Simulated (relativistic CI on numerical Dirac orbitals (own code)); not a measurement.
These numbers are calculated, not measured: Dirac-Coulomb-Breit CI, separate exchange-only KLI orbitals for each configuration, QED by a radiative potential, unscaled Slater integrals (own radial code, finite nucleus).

Configuration list (outside the closed core [Ar] 3d10): 4s2.4p6.4d9, 4s2.4p6.4d8.4f, 4s2.4p5.4d10, 4s2.4p5.4d9.4f, 4s.4p6.4d10, 4s.4p6.4d9.4f, 4s2.4p6.4d8.5s, 4s2.4p6.4d7.4f.5s, 4s2.4p6.4d8.5p, 4s2.4p5.4d9.5s, 4s2.4p6.4d7.5s.5p, 4s2.4p6.4d8.5f, 4s.4p6.4d8.4f.5s, 4p6.4d10.4f, 4s2.4p5.4d9.5d, 4s2.4p6.4d8.6p, 4s2.4p6.4d8.6f, 4s2.4p5.4d9.5g, 4s.4p6.4d9.5p, 4s2.4p5.4d9.6s, 4s2.4p6.4d8.7p, 4p6.4d10.5p, 4s2.4p6.4d8.7f, 4p6.4d9.4f2, 4p6.4d8.4f3, 4p5.4d10.4f2, 4p5.4d9.4f3, 4p6.4d8.4f2.5s, 4s2.4p6.4d7.5s2, 4s2.4p6.4d6.4f.5s2, 4s2.4p5.4d7.4f.5s2, 4s.4p6.4d7.4f.5s2, 4p6.4d10.5s, 4p5.4d10.4f.5s. Double excitations out of closed p, d and f shells are left out; levels of such configurations are missing from the list, as are those of other unlisted configurations, and high levels can miss mixing partners. These lack a partner that the ground configuration has and come out too high: 4s2.4p6.4d8.5p, 4s2.4p5.4d9.5s, 4s2.4p6.4d8.5f, 4s2.4p5.4d9.5d, 4s2.4p6.4d8.6p.

At this charge energies of transitions that change n are usually good to better than 1 %, and those within a shell (Δn = 0) to a few per cent.

Outline of the computed level scheme of Fl LXX. Lowest level of each configuration: 4s2.4p6.4d9 2D_5/2 at 0.000 eV; 4s2.4p6.4d8.4f 2F°_5/2 at 384.552 eV; 4s2.4p5.4d10 2P°_3/2 at 519.983 eV.

Some strong electric-dipole decays among the lowest 45 levels: 4s2.4p6.4d8.4f 2F°_7/2 → 4s2.4p6.4d9 2D_5/2 (2.1e+12 s⁻¹); 4s2.4p6.4d8.4f 2D°_5/2 → 4s2.4p6.4d9 2D_5/2 (2.1e+12 s⁻¹); 4s2.4p5.4d10 2P°_3/2 → 4s2.4p6.4d9 2D_5/2 (9.9e+11 s⁻¹); 4s2.4p6.4d8.4f 2D°_3/2 → 4s2.4p6.4d9 2D_5/2 (2.9e+11 s⁻¹); 4s2.4p6.4d8.4f 2P°_3/2 → 4s2.4p6.4d9 2D_5/2 (2.7e+11 s⁻¹); 4s2.4p5.4d10 2P°_3/2 → 4s2.4p6.4d9 2D_3/2 (4.2e+10 s⁻¹); 4s2.4p6.4d8.4f 2F°_7/2 → 4s2.4p6.4d9 2D_5/2 (3.9e+10 s⁻¹); 4s2.4p6.4d8.4f 4G°_5/2 → 4s2.4p6.4d9 2D_5/2 (3.5e+10 s⁻¹).

LS names give the leading component of a level, which can be under half, so a name can repeat, a term be missing and a line seem to break the LS rules.

The calculation behind this took 12 s of wall time on one thread of Arm Neoverse V1. The host was shared with other jobs.
